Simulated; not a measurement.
Reactions of CH12BGaGeSi2 (`[SiH3][SiH2]B[CH]([GaH2])[GeH3]`).

Gas-phase electronic energies from the program, PBE0-D4/def2-TZVP geometries. CBS: MP2 limit from def2 TZ/QZ plus the TZ coupled-cluster correction, frozen cores. This one scheme is used for every species, atoms too. DFT in def2-TZVPP. No spin–orbit coupling; open shells (•) take unrestricted orbitals. Spin–orbit coupling would lower the free atoms: a little for B, C, Si; clearly for Ga, Ge. Bonds to Ga, Ge are less sure, by a few kJ/mol each and by 10 to 20 or more in all where they break to atoms, as the def2 sets lack core-valence functions. Scalar relativity is left out up to krypton. Each species was taken in one conformer, which may not be the lowest. Close contacts that the SMILES don't draw, and that count in the energies: H···Ga 1.97 Å in `[SiH3][SiH2]B[CH]([GaH2])[GeH3]`.

```
                                                                                         reaction  CCSD(T)/CBS(def2) (kJ/mol)
                `[SiH3][SiH2]B[CH]([GaH2])[GeH3]` + HCl → `[SiH3][SiH2]BCl` + `[GaH2][CH2][GeH3]`                         -21
`[SiH3][SiH2]B[CH]([GaH2])[GeH3]` + `[OH][AlH2]` → `[AlH2][O]B[SiH2][SiH3]` + `[GaH2][CH2][GeH3]`                         -63
                          `[SiH3][SiH2]B[CH]([GaH2])[GeH3]` → B• + C• + Ga• + Ge• + 12 H• + 2 Si•                        5406
                 `[SiH3][SiH2]B[CH]([GaH2])[GeH3]` + H–F → `FB[SiH2][SiH3]` + `[GaH2][CH2][GeH3]`                           ?
                   `[SiH3][SiH2]B[CH]([GaH2])[GeH3]` + H₂ → `[GaH2][CH2][GeH3]` + `B[SiH2][SiH3]`                          58
                 `[SiH3][SiH2]B[CH]([GaH2])[GeH3]` + H₂S → `[SiH3][SiH2]BS` + `[GaH2][CH2][GeH3]`                         -33
              `[SiH3][SiH2]B[CH]([GaH2])[GeH3]` + CH₃OH → `COB[SiH2][SiH3]` + `[GaH2][CH2][GeH3]`                           ?
```

**Question.** Fill in the missing values. (An estimate is asked.)

**Answer.** The calculation gave: `[SiH3][SiH2]B[CH]([GaH2])[GeH3]` + H–F → `FB[SiH2][SiH3]` + `[GaH2][CH2][GeH3]`: -55.3 kJ/mol; `[SiH3][SiH2]B[CH]([GaH2])[GeH3]` + CH₃OH → `COB[SiH2][SiH3]` + `[GaH2][CH2][GeH3]`: -72.9 kJ/mol.

Largest T1 diagnostic: 0.016, for `[SiH3][SiH2]BS`.

Wall times of runs on species here (2 to 18 atoms): PBE0-D4/def2-TZVPP single point (14 runs), 0.05 to 9.5 s each on 2 to 4 threads, plus one NVIDIA H100 GPU for one of the runs; PBE0-D4/def2-TZVP relaxation (14 runs), 0.15 s to 3.1 min each on 2 to 4 threads, plus one NVIDIA H100 GPU for one of the runs; PBE0-D4/def2-TZVP vibrational analysis (11 runs), 0.15 s to 4.3 min each on 2 to 4 threads; CCSD(T)/def2-TZVPP single point (14 runs), 0.1 s to 16 min each on 2 to 4 threads, plus one NVIDIA H100 GPU for one of the runs. They ran on various AMD EPYC and Arm Neoverse processors (where recorded). Some hosts and some GPUs were shared, so the times are rough. The program was a development build.
